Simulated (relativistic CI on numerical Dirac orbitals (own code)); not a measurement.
**Sg78+: q coefficients and field-shift factors**

Calculated at this level of theory: Dirac-Coulomb-Breit CI, orbitals from a KLI potential per configuration, derivatives by finite differences, unscaled Slater integrals, QED left out (own radial code, finite nucleus).

CI space (outside the closed core [Ne] 3s2): 3p6 3d10, 3p6 3d9 4s, 3p6 3d9 4p, 3p6 3d9 4d, 3p5 3d10 4s, 3p6 3d9 4f, 3p6 3d8 4s2, 3p5 3d10 4p. Levels of other configurations are missing.

With x = (α/α₀)² − 1 an excitation energy changes as ω = ω₀ + qx; K = 2q/ω₀ is the relative enhancement. Terms are leading LS components, so labels can repeat. The field-shift factor is F = δν/δ⟨r²⟩ for the transition from the lowest level.

Lowest level 3p6 3d10 1S_0.

```tsv
Level	ω₀ (cm⁻¹)	q (cm⁻¹)	K	F (GHz/fm²)
3p6 3d9 4s 3D_3	28954855	-1.195e+07	-0.825	66700
3p6 3d9 4s 1D_2	28983725	-1.193e+07	-0.824	66600
3p6 3d9 4p 3P°_2	30511212	-1.149e+07	-0.753	14100
3p6 3d9 4p 3F°_3	30523058	-1.149e+07	-0.753	14100
3p6 3d9 4s 3D_1	31916281	-8.869e+06	-0.556	67300
3p6 3d9 4s 3D_2	31931272	-8.866e+06	-0.555	67200
3p6 3d9 4p 3F°_2	33465343	-8.426e+06	-0.504	14600
3p6 3d9 4p 3D°_1	33520302	-8.397e+06	-0.501	14600
3p6 3d9 4p 3F°_4	36308926	-2.16e+06	-0.119	2280
3p6 3d9 4p 1D°_2	36314661	-2.354e+06	-0.13	4350
3p6 3d9 4p 1P°_1	36326875	-2.392e+06	-0.132	4790
3p6 3d9 4p 3D°_3	36378237	-2.151e+06	-0.118	2290
3p5 3d10 4s 3P°_2	37080791	-8.147e+06	-0.439	65600
3p5 3d10 4s 1P°_1	37135035	-8.08e+06	-0.435	65100
3p6 3d9 4d 3P_1	38236550	-3.429e+06	-0.179	5530
3p6 3d9 4d 3D_2	38360063	-3.152e+06	-0.164	4920
3p6 3d9 4d 3G_4	38394309	-1.949e+06	-0.102	2390
3p6 3d9 4d 3F_3	38450524	-1.938e+06	-0.101	2390
3p5 3d10 4p 3D_2	38693977	-6.675e+06	-0.345	12600
3p5 3d10 4p 3P_1	38731086	-6.39e+06	-0.33	12000
3p6 3d9 4p 3P°_0	39233927	935300	0.0477	2840
3p6 3d9 4p 3F°_3	39288017	922100	0.0469	2840
3p6 3d9 4p 3P°_1	39288261	922800	0.047	2880
```

At this charge energies of transitions that change n are usually good to better than 1 %, and those within a shell (Δn = 0) to a few per cent.
